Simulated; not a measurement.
## What each rung costs, and what it gives

Saddle point of C2H7BO2, singlet (C₂H₇BO₂ ([CH3][O][B]([CH3])[OH]) → C₂H₅BO ([CH3][B]1[CH2][O]1) + H₂O (still joined by a long B–O bond); bonds formed: B1–C4, O2–H5; bonds broken: C4–H5; bonds weakened to dative contacts: B1–O2), PBE0-D4/def2-TZVP structure:

| atom | x (Å) | y (Å) | z (Å) |
| --- | --- | --- | --- |
| B1 | -0.0199 | -0.1774 | -0.2346 |
| O2 | 1.4814 | 0.1783 | -0.6709 |
| O3 | -0.1656 | -1.4475 | 0.3085 |
| C4 | 0.2156 | -0.5163 | 1.3581 |
| H5 | 1.2179 | 0.2545 | 0.4847 |
| C6 | -1.0933 | 0.7077 | -0.9450 |
| H7 | 1.9605 | -0.6478 | -0.8133 |
| H8 | 1.0942 | -0.8711 | 1.9024 |
| H9 | -0.5961 | -0.2351 | 2.0264 |
| H10 | -1.2082 | 0.3787 | -1.9837 |
| H11 | -2.0681 | 0.6120 | -0.4624 |
| H12 | -0.8183 | 1.7640 | -0.9702 |

Barriers are electronic and count from the start structure reached by relaxing down the imaginary mode.

Computed with an electronic-structure code (basis: as named in each row); correlated methods freeze the cores. B3LYP uses VWN-RPA correlation. Extrapolation: Hartree–Fock as exp(−7.88 √X), correlation as X^−2.97.

Times are rough, for one single point on 4 threads of a shared host (Arm Neoverse V2).

The estimate by CCSD(T) at an estimated basis limit (MP2 extrapolated from triple and quadruple zeta, plus CCSD(T) − MP2 in triple zeta) is 3.708 eV.

| method | basis | time (s) | barrier (eV) | method less estimate |
| --- | --- | --- | --- | --- |
| HF | STO-3G | under 1 | 5.317 | 1.609 |
| PBE-D4 | STO-3G | under 1 | 3.693 | -0.015 |
| SPW92 | def2-SVP | under 1 | 3.023 | -0.685 |
| B3LYP-D4 | 6-31G | under 1 | 4.118 | 0.410 |
| PBE-D4 | def2-SVP | under 1 | 3.218 | -0.490 |
| PBE0-D4 | def2-SVP | under 1 | 3.469 | -0.239 |
| SPW92 | def2-TZVPP | 1 | 3.069 | -0.639 |
| PBE-D4 | def2-TZVPP | 2 | 3.248 | -0.460 |
| BLYP-D4 | def2-TZVPP | 2 | 3.580 | -0.128 |
| BHLYP-D4 | def2-TZVPP | 2 | 4.034 | 0.326 |
| PBE0-D4 | def2-TZVPP | 2 | 3.476 | -0.232 |
| B3LYP-D4 | def2-TZVPP | 2 | 3.740 | 0.032 |
| CAM-B3LYP-D4 | def2-TZVPP | 2 | 3.787 | 0.079 |
| wB97M-V | def2-SVP | 3 | 3.579 | -0.129 |
| r2SCAN-D4 | def2-TZVPP | 3 | 3.471 | -0.237 |
| r2SCAN0-D4 | def2-TZVPP | 4 | 3.618 | -0.090 |
| B2PLYP | def2-TZVPP | 4 | 3.732 | 0.024 |
| CCSD(T) | def2-SVP | 4 | 3.792 | 0.084 |
| RPA on PBE | def2-TZVPP | 4 | 3.623 | -0.085 |
| PBE-QIDH | def2-TZVPP | 5 | 3.612 | -0.096 |
| wB97X-V | def2-TZVPP | 6 | 3.648 | -0.060 |
| wB97M-V | def2-TZVPP | 6 | 3.612 | -0.095 |
| B97M-V | def2-TZVPP | 8 | 3.641 | -0.067 |
| MP2 | def2-QZVPP | 19 | 3.588 | -0.120 |
| CCSD(T) | def2-TZVPP | 130 | 3.678 | -0.030 |

All methods are single points on the PBE0-D4 structures.

T1 diagnostic: at most 0.012.

Labels in which every atom is bracketed show which atoms are joined, not bond orders.
